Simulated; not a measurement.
System: C₂H₂N, charge 0, doublet. C2H2N (SMILES [C-]#[N+][CH2], doublet).
B3LYP-D3(BJ)/def2-TZVP minimum from the program:
```xyz
5

C     -1.1003     0.1172     0.1136
N      0.2172    -0.0231    -0.0224
C      1.3859    -0.1476    -0.1430
H     -1.6290    -0.5396     0.7877
H     -1.6054     0.8842    -0.4538
```
Charge 0, spin multiplicity 2.

Atomisation energy term by term, kcal/mol (programs: the program). UHF or UKS for unpaired electrons; spin-orbit terms are left out. Correlated methods leave the cores frozen. Rows without X2C or -DK are non-relativistic. CBS(X,Y): correlation extrapolated as X^-3, Hartree-Fock from the larger set (Q,5: extrapolated as (X+1)exp(-9√X)). A bracket is a step between two methods taken in the basis named. '+ core + X2C': CCSD(T) terms for core correlation (cc-pwCVTZ) and scalar relativity (cc-pVTZ-DK). For partners of very few electrons the exact lower level stands in for a higher one. The UHF reference of C2H2N ([C-]#[N+][CH2], doublet) is spin-contaminated (<S^2> up to 0.08 over the pure value in the sets run).

| term | basis | kcal/mol |
|---|---|---|
| Hartree-Fock | CBS(cc-pVQZ,cc-pV5Z) | 336.43 |
| CCSD correlation | CBS(cc-pVQZ,cc-pV5Z) | 137.08 |
| (T) | CBS(cc-pVQZ,cc-pV5Z) | 11.73 |
| CCSDT(Q) - CCSD(T) | cc-pVDZ | 0.94 |
| core correlation | cc-pwCVTZ | 2.50 |
| scalar relativity | X2C, cc-pVTZ-DK | -0.45 |
| minus zero-point energy | B3LYP-D3(BJ)/def2-TZVP, harmonic | -19.21 |
| sum: D0 |  | 469.0 |
